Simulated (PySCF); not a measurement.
## Bk: excitation energy

Bk [Rn] 5f9 7s2 (high-spin determinant) → Bk [Rn] 5f9 7s1 7p1 (high-spin determinant), as a difference of total energies. Computed with PySCF 2.14 in cc-pVDZ-X2C (9s8p6d4f1g, 100 functions), with scalar relativity by spin-free X2C-1e. Correlated levels: valence: [Xe] 4f14 5d10 frozen. The calculations carry no spin-orbit coupling.

```
           method  excitation energy (cm⁻¹)
              UHF                     11638
    MP2 (valence)                     19916
SCS-MP2 (valence)                     20255
   CCSD (valence)                     18323
CCSD(T) (valence)                     19072
```

A first-order spin-orbit estimate (lowest level to lowest level, LS coupling) adds 0.161 eV.

The basis was made for the ground configuration and has no added diffuse functions, so the excitation energy can come out too high.

One determinant can mix LS terms or lose the atom's symmetry, so its energy needn't be that of a pure term.
